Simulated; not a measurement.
Q: Charge is removed step by step from the 4f7/2 level of the uranium ion U+, starting from [Xe] 4f(5/2: 6, 7/2: 8) 5d10 5f3 6s2 6p6 7s2. Calculated with a radial shooting solver on a logarithmic mesh with Libxc functionals: Dirac Kohn-Sham, PBE, spin-unpolarised, spherical densities, finite nucleus; open shells fill j = l - 1/2 first; Fermi nuclear charge, rms radius 5.8571 fm. At the starting occupation the eigenvalue is -373.12 eV. Estimate the energy to remove one whole electron from this level, the eigenvalue at the end, and how far E(n) bends from a straight line.

A: Delta-SCF 391.21 eV; final eigenvalue -409.77 eV; the deviation from the straight line is -4.584 eV at 0.5 electron removed, the largest on the grid computed. Slater's transition state (half an electron removed) gives 391.09 eV. Integrating minus the eigenvalue over the occupation (Janak's theorem) gives 391.21 eV. The mean slope of the eigenvalue, de/dn, is 36.6 eV per electron.

Cost: 5 timed runs behind this took 0.18 to 0.19 s of wall time each (median 0.19 s), on one thread (processor not recorded).
